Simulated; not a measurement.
Consider the ligand exchange at a Zn–O bond: `F[SiH2][O][ZnH]` + `BNC` → `B[N](C)[ZnH]` + `O[SiH2]F`.

Program: an electronic-structure code. Geometries: PBE0-D4/def2-TZVP. ΔE: electronic, gas phase. CCSD(T)/CBS adds triple-zeta CCSD(T) − MP2 to the extrapolated MP2 energy (def2 sets, frozen cores). DFT in def2-TZVPP. B3LYP here is the variant with VWN-RPA as its local correlation; programs differ in this. Scalar relativity is left out up to krypton. One conformer a species, not always the lowest.

`F[SiH2][O][ZnH]`:

```xyz
7

F     1.465    0.986    0.754
Si    0.287   -0.048    1.100
O    -0.560   -0.385   -0.219
Zn   -0.703   -0.067   -1.957
H     0.945   -1.264    1.636
H    -0.559    0.612    2.123
H    -0.874    0.166   -3.438
```

`BNC`:

Z-matrix (Å, degrees):
```
C
N 1 1.444
H 1 1.090 2 109.0
H 1 1.094 2 111.6 3 119.5
H 1 1.094 2 111.6 3 -119.5
B 2 1.383 1 126.9 3 0.1
H 2 1.008 1 113.9 3 -179.9
H 6 1.197 2 118.8 1 180.0
H 6 1.199 2 118.9 1 -0.0
```

`B[N](C)[ZnH]`:

Cartesian coordinates in Å:
```
B -1.288 0.111 -0.516
N 0.017 0.059 -0.054
C 0.451 -0.838 0.995
Zn 1.017 1.294 -1.000
H -1.545 0.901 -1.400
H -2.154 -0.595 -0.070
H -0.389 -1.447 1.344
H 1.237 -1.516 0.646
H 0.850 -0.290 1.854
H 1.804 2.320 -1.800
```

`O[SiH2]F`:

```xyz
6

O     0.479   -1.067   -0.503
Si   -0.296    0.204    0.162
F    -0.305    1.451   -0.834
H     1.432   -1.035   -0.597
H    -1.690   -0.225    0.376
H     0.380    0.672    1.395
```

```json
{"level": "PBE-D4", "ΔE (kJ/mol)": "57.9", "difference from CCSD(T)/CBS": "-7.2"}
{"level": "r2SCAN-D4", "ΔE (kJ/mol)": "63.0", "difference from CCSD(T)/CBS": "-2.1"}
{"level": "ωB97X-V", "ΔE (kJ/mol)": "67.4", "difference from CCSD(T)/CBS": "2.3"}
{"level": "B2PLYP", "ΔE (kJ/mol)": "67.5", "difference from CCSD(T)/CBS": "2.4"}
{"level": "r2SCAN", "ΔE (kJ/mol)": "63.5", "difference from CCSD(T)/CBS": "-1.6"}
{"level": "B3LYP", "ΔE (kJ/mol)": "70.1", "difference from CCSD(T)/CBS": "5.0"}
{"level": "MP2/def2-TZVPP", "ΔE (kJ/mol)": "59.3", "difference from CCSD(T)/CBS": "-5.8"}
{"level": "SCS-MP2/def2-TZVPP", "ΔE (kJ/mol)": "64.3", "difference from CCSD(T)/CBS": "-0.8"}
{"level": "HF/def2-QZVPP", "ΔE (kJ/mol)": "86.4", "difference from CCSD(T)/CBS": "21.3"}
{"level": "MP2/def2-QZVPP", "ΔE (kJ/mol)": "62.0", "difference from CCSD(T)/CBS": "-3.1"}
{"level": "CCSD(T)/CBS", "ΔE (kJ/mol)": "65.1", "difference from CCSD(T)/CBS": "0"}
```

Largest T1 diagnostic among the species: 0.016.

From PBE to PBE0 (25 % exact exchange), in def2-TZVPP and without D4, ΔE moves by +3.5 kJ/mol. In def2-TZVPP, CCSD(T) changes the Hartree–Fock value by −22.6 kJ/mol (the triples alone add −4.0 kJ/mol) and MP2 changes it by −25.0 kJ/mol.

CCSD(T)/CBS has its own doubt, a few kJ/mol, so smaller differences from it don't rank the levels.

Wall-clock times of runs on species here (6 to 10 atoms): PBE-D4/def2-TZVPP single point (4 runs), 0.9 to 2.2 s each; PBE0-D4/def2-TZVPP single point (4 runs), 0.85 to 2.9 s each; wB97X-V/def2-TZVPP single point (4 runs), 2.5 to 6.5 s each; MP2/def2-QZVPP single point (2 runs), 4.6 to 7.5 s each; PBE0-D4/def2-TZVP relaxation (4 runs), 4.7 to 41 s each; PBE0-D4/def2-TZVP vibrational analysis (3 runs), 28 to 86 s each. They ran on 2 to 4 threads of various AMD EPYC and Arm Neoverse processors (where recorded). Some hosts were shared, so the times are rough. The program was a development build.
